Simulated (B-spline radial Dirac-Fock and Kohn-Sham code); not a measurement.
Ionisation of each subshell: Am³⁺

System: americium as Am³⁺ in the configuration 1s2 2s2 2p6 3s2 3p6 3d10 4s2 4p6 4d10 4f14 5s2 5p6 5d10 5f6 6s2 6p6; nuclear rms radius 5.9048 fm (A = 243).

The run's input, task.json:

```json
{"items": [{
  "Z": 95,
  "q": 3,
  "cfg": [[1, 0, 2], [2, 0, 2], [2, 1, 6], [3, 0, 2], [3, 1, 6], [3, 2, 10], [4, 0, 2], [4, 1, 6], [4, 2, 10], [4, 3, 14], [5, 0, 2], [5, 1, 6], [5, 2, 10], [5, 3, 6], [6, 0, 2], [6, 1, 6]],
  "A": 243,
  "rrms": 5.9048,
  "do": ["binding"]
}]}
```

Command: `python xray_run.py task.json out`

Calculated with a radial B-spline solver, using ΔSCF Dirac-Fock with Breit, self-energy and vacuum polarisation, finite nucleus, configuration average. Correlation energy is missing from these numbers. Energies are counted from the vacuum level.

All terms are in eV, carry their sign (relaxation lowers the binding energy) and add up to the binding energy; ⟨r⟩ is the mean radius of the orbital in the initial state.

| subshell | −ε (Koopmans) | relaxation | Gaunt | retardation | QED | binding energy | ⟨r⟩ (bohr) |
| --- | --- | --- | --- | --- | --- | --- | --- |
| 1s | 125935.9 | -107.84 | -594.83 | 57.75 | -287.47 | 125003.5 | 0.013 |
| 2s | 24028.2 | -64.72 | -73.52 | 5.78 | -48.57 | 23847.2 | 0.054 |
| 2p1/2 | 23172.0 | -70.78 | -123.68 | 11.50 | -4.56 | 22984.5 | 0.043 |
| 2p3/2 | 18672.8 | -64.05 | -77.02 | 18.68 | -6.51 | 18543.9 | 0.054 |
| 3s | 6236.4 | -37.03 | -14.73 | 1.17 | -11.41 | 6174.4 | 0.140 |
| 3p1/2 | 5846.7 | -38.72 | -24.72 | 1.86 | -1.42 | 5783.7 | 0.131 |
| 3p3/2 | 4791.0 | -35.00 | -14.88 | 3.81 | -1.77 | 4743.2 | 0.150 |
| 3d3/2 | 4181.4 | -38.84 | -11.01 | 1.09 | 0.77 | ? | 0.130 |
| 3d5/2 | 3972.7 | -37.64 | -7.74 | 1.19 | 0.26 | 3928.8 | 0.135 |
| 4s | 1686.0 | -17.62 | -3.43 | 0.27 | -3.06 | 1662.1 | 0.304 |
| 4p1/2 | 1507.2 | -17.83 | -5.86 | 0.42 | -0.31 | 1483.7 | 0.302 |
| 4p3/2 | 1224.1 | -15.87 | -3.16 | 0.92 | -0.42 | 1205.6 | 0.337 |
| 4d3/2 | 940.0 | -16.22 | -1.83 | 0.15 | 0.23 | 922.3 | 0.333 |
| 4d5/2 | 888.1 | -15.65 | -1.04 | 0.18 | 0.11 | 871.7 | 0.344 |
| 4f5/2 | 513.4 | -16.62 | 0.06 | -0.11 | 0.22 | 496.9 | 0.331 |
| 4f7/2 | 499.7 | -16.32 | 0.41 | -0.10 | 0.17 | 483.8 | 0.336 |
| 5s | 415.6 | -7.27 | -0.75 | 0.05 | -0.77 | 406.9 | 0.631 |
| 5p1/2 | 342.1 | -6.96 | -1.27 | 0.08 | -0.05 | 333.9 | 0.654 |
| 5p3/2 | 272.9 | -5.91 | -0.60 | 0.20 | -0.08 | 266.6 | 0.729 |
| 5d3/2 | 162.0 | -5.08 | -0.21 | 0.01 | 0.07 | 156.8 | 0.811 |
| 5d5/2 | 151.4 | -4.77 | -0.05 | 0.02 | 0.04 | 146.6 | 0.838 |
| 5f | 36.01 | -2.35 | 0.13 | -0.02 | 0.03 | 33.80 | 1.242 |
| 6s | 88.12 | -1.37 | -0.14 | 0.01 | -0.16 | 86.46 | 1.394 |
| 6p1/2 | 64.00 | -1.16 | -0.21 | 0.01 | -0.01 | 62.63 | 1.529 |
| 6p3/2 | 51.52 | -0.77 | -0.08 | 0.03 | -0.01 | 50.69 | 1.746 |

**Question.** Which binding energy belongs in the row of 3d3/2?

**Answer.** 4133.4 eV, the sum of the terms in that row (to rounding).

For the deepest level, K (1s), the Breit terms make up -0.430 % of the binding energy, QED -0.230 % and orbital relaxation -0.086 %.

Spin-orbit splittings: 2p 4440.6 eV, 3p 1040.5 eV, 3d 204.7 eV, 4p 278.1 eV, 4d 50.59 eV, 4f 13.08 eV, 5p 67.37 eV, 5d 10.17 eV.

Going to the tabulated ground configuration of the next ion removes an electron from O6,7 (5f), computed at 33.80 eV. NIST lists 36.8 ± 0.4 eV as the ionisation energy of this species (semi-empirical), +3.00 eV from the computed value. Where a p, d or f shell is open in either ion the computed value averages over both j values and all terms, while the table refers to the lowest levels; that difference holds spin-orbit splitting (largest in heavy or highly charged ions), term energies where several electrons share open shells, and correlation, and it can reach 10 % or more.
